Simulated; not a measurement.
Reactions of `[SiH3]CC[SiH2]Cl`.

Computed with an electronic-structure code on PBE0-D4/def2-TZVP structures; ΔE is electronic, products minus reactants. CCSD(T)/CBS adds triple-zeta CCSD(T) − MP2 to the extrapolated MP2 energy (def2 sets, frozen cores). This one scheme is used for every species. Double bonds are as drawn, so ΔE can hold a change between cis and trans. Functionals use def2-TZVPP. B3LYP here is the variant with VWN-RPA as its local correlation; programs differ in this. Open shells (•) are unrestricted, without spin–orbit coupling. For As, Br outer-core shells are correlated without core-valence functions, which leaves a few kJ/mol of doubt a bond. Scalar relativity is left out up to krypton. One conformer a species, not always the lowest.

```json
{"reaction": "`[SiH3]CC[SiH2]Cl` + `OB(O)O` → `OB(O)OC[SiH3]` + `C[SiH2]Cl`", "B3LYP-D4 (kcal/mol)": "14.2", "B2PLYP (kcal/mol)": "13.6"}
{"reaction": "`[SiH3]CC[SiH2]Cl` + HBr → `Cl[SiH2]Br` + `CC[SiH3]`", "B3LYP-D4 (kcal/mol)": "-22.4", "B2PLYP (kcal/mol)": "-24.2"}
{"reaction": "`[SiH3]CC[SiH2]Cl` → `[SiH3]C[SiH2]Cl` + `[CH2]` (triplet)", "B3LYP-D4 (kcal/mol)": "96.8", "B2PLYP (kcal/mol)": "95.1"}
{"reaction": "`[SiH3]CC[SiH2]Cl` + `BO` → `BOC[SiH2]Cl` + `C[SiH3]`", "B3LYP-D4 (kcal/mol)": "9.9", "B2PLYP (kcal/mol)": "9.3"}
{"reaction": "`[SiH3]CC[SiH2]Cl` → `CC[SiH3]` + `[SiH]Cl`", "B3LYP-D4 (kcal/mol)": "43.9", "B2PLYP (kcal/mol)": "42.8"}
{"reaction": "`[SiH3]CC[SiH2]Cl` → `[CH2][SiH2]Cl`• + `[CH2][SiH3]`•", "B3LYP-D4 (kcal/mol)": "83.6", "B2PLYP (kcal/mol)": "82.9"}
{"reaction": "`[SiH3]CC[SiH2]Cl` + `CCN` → `CCN[SiH2]Cl` + `CC[SiH3]`", "B3LYP-D4 (kcal/mol)": "-17.8", "B2PLYP (kcal/mol)": "-18.5"}
{"reaction": "`[SiH3]CC[SiH2]Cl` + `O[SiH2]S` → `O[SiH2]SC[SiH3]` + `C[SiH2]Cl`", "B3LYP-D4 (kcal/mol)": "0.4", "B2PLYP (kcal/mol)": "0.3"}
{"reaction": "`[SiH3]CC[SiH2]Cl` + `C=C/C=C\\O` → `O/C=C/[SiH2]Cl` + `C=CCC[SiH3]`", "B3LYP-D4 (kcal/mol)": "2.1", "B2PLYP (kcal/mol)": "0.9"}
{"reaction": "`[SiH3]CC[SiH2]Cl` + `[AsH3]` → `[SiH3]CC[AsH2]` + `[SiH3]Cl`", "B3LYP-D4 (kcal/mol)": "7.5", "B2PLYP (kcal/mol)": "6.0"}
```

(1) Give the CCSD(T)/CBS values in the same order. (Best estimate.)

Largest T1 diagnostic: 0.014, for `BO`.

## Answers

(1) The program gave: 15.8, -23.1, 98.1, 11.8, 46.2, 88.7, -17.2, 0.4, 0.7, 6.7 kcal/mol.

Wall times of runs on species here (2 to 15 atoms): PBE0-D4/def2-TZVPP single point (25 runs), 0.35 to 6 s each on 2 to 4 threads, plus one NVIDIA H100 GPU for 2 of the runs; B3LYP-D4/def2-TZVPP single point (25 runs), 0.45 to 9 s each on 2 to 4 threads, plus one NVIDIA H100 GPU for 2 of the runs; CCSD(T)/def2-TZVPP single point (25 runs), 0.89 s to 14 min each on 2 to 4 threads, plus one NVIDIA H100 GPU for 4 of the runs; PBE0-D4/def2-TZVP vibrational analysis (16 runs), 1.9 s to 3.5 min each on 2 to 4 threads. They ran on various AMD EPYC, Arm Neoverse and Intel Xeon processors (where recorded). Some hosts and some GPUs were shared, so the times are rough. The program was a development build.
